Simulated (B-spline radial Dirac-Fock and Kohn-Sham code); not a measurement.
**Magnetic form factor of the 4d shell of Ac⁵¹⁺**

System: actinium as Ac⁵¹⁺, 1s2 2s2 2p6 3s2 3p6 3d10 4s2 4p6 4d2.

Input file task.json (cfg lists n, l and occupation; rrms is the nuclear radius in fm):

```json
{"items": [{
  "Z": 89,
  "q": 51,
  "cfg": [[1, 0, 2], [2, 0, 2], [2, 1, 6], [3, 0, 2], [3, 1, 6], [3, 2, 10], [4, 0, 2], [4, 1, 6], [4, 2, 2]],
  "A": 227,
  "rrms": 5.6697,
  "do": ["scatter"],
  "s": [0.0, 0.08, 0.09, 0.11, 0.14, 0.17, 0.2, 0.25, 0.3, 0.37, 0.45, 0.54, 0.66, 0.81, 0.98, 1.19, 1.45, 1.77, 2.15, 2.61, 3.18, 3.87, 4.71],
  "pz": [0, 0.1, 0.2, 0.3, 0.4, 0.5, 0.6, 0.8, 1.0, 1.2, 1.4, 1.6, 1.8, 2.0, 2.5, 3.0, 4.0, 5.0, 7.0, 10.0, 15.0, 20.0, 30.0, 40.0, 60.0, 100.0],
  "hv_scatter": [5000, 8047.8, 10000, 17479.3, 20000, 30000, 100000, 1000000]
}]}
```

Command: `python xray_run.py task.json out`

Model: Dirac-Fock densities. Program: a radial B-spline solver. ⟨j_K⟩ is the integral of the 4d radial density with the spherical Bessel function j_K(4πsr), s = sin θ/λ.

```tsv
s (Å⁻¹)	⟨j0⟩	⟨j2⟩	⟨j4⟩
0	1.0000	0.0000	0.0000
0.08	0.9945	0.0022	0.0000
0.09	0.9930	0.0028	0.0000
0.11	0.9896	0.0041	0.0000
0.14	0.9832	0.0067	0.0000
0.17	0.9754	0.0098	0.0000
0.2	0.9661	0.0135	0.0001
0.25	0.9474	0.0208	0.0002
0.3	0.9251	0.0295	0.0003
0.37	0.8880	0.0438	0.0007
0.45	0.8383	0.0626	0.0015
0.54	0.7746	0.0859	0.0031
0.66	0.6805	0.1188	0.0064
0.81	0.5552	0.1590	0.0133
0.98	0.4143	0.1978	0.0249
1.19	0.2587	0.2285	0.0445
1.45	0.1138	0.2345	0.0735
```

Radial moments of the shell: ⟨r²⟩ = 0.1169, ⟨r⁴⟩ = 0.01986, ⟨r⁶⟩ = 0.004401 in powers of bohr.

Values without a named source are computed, but for edge energies of neutral atoms, which are taken from tables.
